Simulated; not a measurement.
Geometry (Å), basis def2-TZVP:
```xyz
6

O     -0.26255    -0.18451    -0.12483
B     -1.34193    -0.93942    -0.20990
H     -1.88003    -1.09257     0.95351
B      0.81477     0.54157    -0.18592
H      0.76337     1.74039    -0.43198
H      1.92880     0.03809    -0.11758
```

Output of a run of the program:

```
Functional definition: B3LYP
integrals: 0.02 GiB planned
621 factors; their error is unknown
mean field: 0.28 GiB planned
mean field evaluation 1: about -3448.5273 eV, gradient 1.9e1 eV
mean field evaluation 2: about -3446.4189 eV, gradient 3.3e1 eV
mean field evaluation 4: about -3449.7999 eV, gradient 4.9e0 eV
mean field evaluation 8: about -3449.8569 eV, gradient 1.7e-1 eV
mean field -3449.85693237 eV, -126.7799038675 hartree, gradient 3.8e-5 eV, S^2 0.000000; 0 other end points of the search recorded, 0 dependent functions left out
the calculation of the forces begins
reference -3449.85717026 eV, -126.7799126099 hartree; 11, 11 occupied and 100, 100 virtual orbitals, 621 factors
relax step   1: F+E_penalty+E_count = -3449.97896690 eV  Δ(F+E_penalty+E_count) = +0.000e0 eV  max|allowed force component| = 1.730e0 eV/Å  Δτ_max = 0.0000 Å  (27 SCF iters, accepted)
these checks for a lower state are left out or cut short: starts, cluster_reference, orbital_swaps, neighbouring_geometries, increment
integrals: 0.02 GiB planned
621 factors; their error is unknown
mean field: 0.28 GiB planned
mean field evaluation 16: about -3449.8962 eV, gradient 3.6e0 eV
mean field -3449.92714593 eV, -126.7824841683 hartree, gradient 1.6e-5 eV, S^2 0.000000; 0 other end points of the search recorded, 0 dependent functions left out
the calculation of the forces begins
reference -3449.92738260 eV, -126.7824928657 hartree; 11, 11 occupied and 100, 100 virtual orbitals, 621 factors
relax step   2: F+E_penalty+E_count = -3450.04860412 eV  Δ(F+E_penalty+E_count) = -6.964e-2 eV  max|allowed force component| = 7.795e-1 eV/Å  Δτ_max = 0.0421 Å  (30 SCF iters, accepted)
these checks for a lower state are left out or cut short: starts, cluster_reference, orbital_swaps, neighbouring_geometries, increment
integrals: 0.02 GiB planned
621 factors; their error is unknown
mean field: 0.28 GiB planned
mean field -3449.94498222 eV, -126.7831396400 hartree, gradient 2.0e-5 eV, S^2 0.000000; 0 other end points of the search recorded, 0 dependent functions left out
the calculation of the forces begins
reference -3449.94521574 eV, -126.7831482215 hartree; 11, 11 occupied and 100, 100 virtual orbitals, 621 factors
relax step   3: F+E_penalty+E_count = -3450.06604525 eV  Δ(F+E_penalty+E_count) = -1.744e-2 eV  max|allowed force component| = 1.455e-1 eV/Å  Δτ_max = 0.0361 Å  (31 SCF iters, accepted)
these checks for a lower state are left out or cut short: starts, cluster_reference, orbital_swaps, neighbouring_geometries, increment
integrals: 0.02 GiB planned
621 factors; their error is unknown
mean field: 0.28 GiB planned
mean field evaluation 32: about -3449.9440 eV, gradient 1.6e-1 eV
mean field -3449.94409437 eV, -126.7831070120 hartree, gradient 1.4e-5 eV, S^2 0.000000; 0 other end points of the search recorded, 0 dependent functions left out
the calculation of the forces begins
reference -3449.94432793 eV, -126.7831155951 hartree; 11, 11 occupied and 100, 100 virtual orbitals, 621 factors
relax step   4: F+E_penalty+E_count = -3450.06514790 eV  Δ(F+E_penalty+E_count) = +8.974e-4 eV  max|allowed force component| = 2.491e-1 eV/Å  Δτ_max = 0.0141 Å  (31 SCF iters, rejected (line search))
these checks for a lower state are left out or cut short: starts, cluster_reference, orbital_swaps, neighbouring_geometries, increment
integrals: 0.02 GiB planned
621 factors; their error is unknown
mean field: 0.28 GiB planned
mean field -3449.94653683 eV, -126.7831967707 hartree, gradient 1.4e-5 eV, S^2 0.000000; 0 other end points of the search recorded, 0 dependent functions left out
the calculation of the forces begins
reference -3449.94677068 eV, -126.7832053644 hartree; 11, 11 occupied and 100, 100 virtual orbitals, 621 factors
relax step   5: F+E_penalty+E_count = -3450.06758685 eV  Δ(F+E_penalty+E_count) = -1.542e-3 eV  max|allowed force component| = 8.358e-2 eV/Å  Δτ_max = 0.0070 Å  (32 SCF iters, accepted)
these checks for a lower state are left out or cut short: starts, cluster_reference, orbital_swaps, neighbouring_geometries, increment
integrals: 0.02 GiB planned
621 factors; their error is unknown
mean field: 0.28 GiB planned
mean field -3449.94723467 eV, -126.7832224158 hartree, gradient 1.4e-5 eV, S^2 0.000000; 0 other end points of the search recorded, 0 dependent functions left out
the calculation of the forces begins
reference -3449.94746898 eV, -126.7832310267 hartree; 11, 11 occupied and 100, 100 virtual orbitals, 621 factors
relax step   6: F+E_penalty+E_count = -3450.06823974 eV  Δ(F+E_penalty+E_count) = -6.529e-4 eV  max|allowed force component| = 7.935e-3 eV/Å  Δτ_max = 0.0094 Å  (33 SCF iters, accepted)
these checks for a lower state are left out or cut short: starts, cluster_reference, orbital_swaps, neighbouring_geometries, increment
integrals: 0.02 GiB planned
621 factors; their error is unknown
mean field: 0.28 GiB planned
mean field -3449.94724004 eV, -126.7832226132 hartree, gradient 2.5e-5 eV, S^2 0.000000; 0 other end points of the search recorded, 0 dependent functions left out
the calculation of the forces begins
reference -3449.94747430 eV, -126.7832312220 hartree; 11, 11 occupied and 100, 100 virtual orbitals, 621 factors
relax step   7: F+E_penalty+E_count = -3450.06825035 eV  Δ(F+E_penalty+E_count) = -1.061e-5 eV  max|allowed force component| = 1.690e-2 eV/Å  Δτ_max = 0.0017 Å  (24 SCF iters, accepted)
these checks for a lower state are left out or cut short: starts, cluster_reference, orbital_swaps, neighbouring_geometries, increment
integrals: 0.02 GiB planned
621 factors; their error is unknown
mean field: 0.28 GiB planned
mean field -3449.94724813 eV, -126.7832229105 hartree, gradient 9.4e-6 eV, S^2 0.000000; 0 other end points of the search recorded, 0 dependent functions left out
the calculation of the forces begins
reference -3449.94748238 eV, -126.7832315192 hartree; 11, 11 occupied and 100, 100 virtual orbitals, 621 factors
relax step   8: F+E_penalty+E_count = -3450.06825558 eV  Δ(F+E_penalty+E_count) = -5.232e-6 eV  max|allowed force component| = 4.269e-3 eV/Å  Δτ_max = 0.0008 Å  (23 SCF iters, accepted)
these checks for a lower state are left out or cut short: starts, cluster_reference, orbital_swaps, neighbouring_geometries, increment
integrals: 0.02 GiB planned
621 factors; their error is unknown
mean field: 0.28 GiB planned
mean field evaluation 64: about -3449.9472 eV, gradient 2.7e-2 eV
mean field -3449.94724578 eV, -126.7832228240 hartree, gradient 6.6e-5 eV, S^2 0.000000; 0 other end points of the search recorded, 0 dependent functions left out
the calculation of the forces begins
reference -3449.94748003 eV, -126.7832314327 hartree; 11, 11 occupied and 100, 100 virtual orbitals, 621 factors
relax step   9: F+E_penalty+E_count = -3450.06825618 eV  Δ(F+E_penalty+E_count) = -5.975e-7 eV  max|allowed force component| = 5.138e-4 eV/Å  Δτ_max = 0.0003 Å  (21 SCF iters, accepted)
integrals: 0.02 GiB planned
621 factors; their error is unknown
mean field: 0.28 GiB planned
mean field -3449.94724578 eV, -126.7832228240 hartree, gradient 6.6e-5 eV, S^2 0.000000; 1 other end points of the search recorded, 0 dependent functions left out
the calculation of the forces begins
reference -3449.94748003 eV, -126.7832314327 hartree; 11, 11 occupied and 100, 100 virtual orbitals, 621 factors
Total energy: -3450.06849043 eV, -126.7876784829 hartree
Atom 0 at    -0.267712    -0.190465    -0.138288 Å, force     0.000186     0.000021    -0.000088 eV/Å
Atom 1 at    -1.382705    -0.966849    -0.207873 Å, force     0.000226     0.000188    -0.000057 eV/Å
Atom 2 at    -1.832835    -1.062218     0.943865 Å, force    -0.000061    -0.000016     0.000103 eV/Å
Atom 3 at     0.835130     0.552317    -0.204449 Å, force    -0.000514    -0.000306     0.000067 eV/Å
Atom 4 at     0.749847     1.740507    -0.412996 Å, force     0.000105     0.000011    -0.000004 eV/Å
Atom 5 at     1.920696     0.030254    -0.096964 Å, force     0.000058     0.000102    -0.000021 eV/Å
Dipole moment:     0.618519     0.492826     0.374961 e Å
```

Write an input that produces this run.

Several could match; the one computed here: 
Input:
```yaml
crystal:
  periodic: [false, false, false]
  atoms:
    - {symbol: O, position_ang: [-0.26255370, -0.18451135, -0.12482664]}
    - {symbol: B, position_ang: [-1.34193065, -0.93942249, -0.20990302]}
    - {symbol: H, position_ang: [-1.88003289, -1.09256946, 0.95350598]}
    - {symbol: B, position_ang: [0.81477366, 0.54156578, -0.18592311]}
    - {symbol: H, position_ang: [0.76336627, 1.74039183, -0.43197757]}
    - {symbol: H, position_ang: [1.92879854, 0.03809141, -0.11757962]}
basis:
  gaussian:
    orbitals: def2-TZVP
hamiltonian:
  xc: b3lyp
  dispersion: d3bj
total_charge: -1
relax: {f_tol: 0.002, max_steps: 150}
```
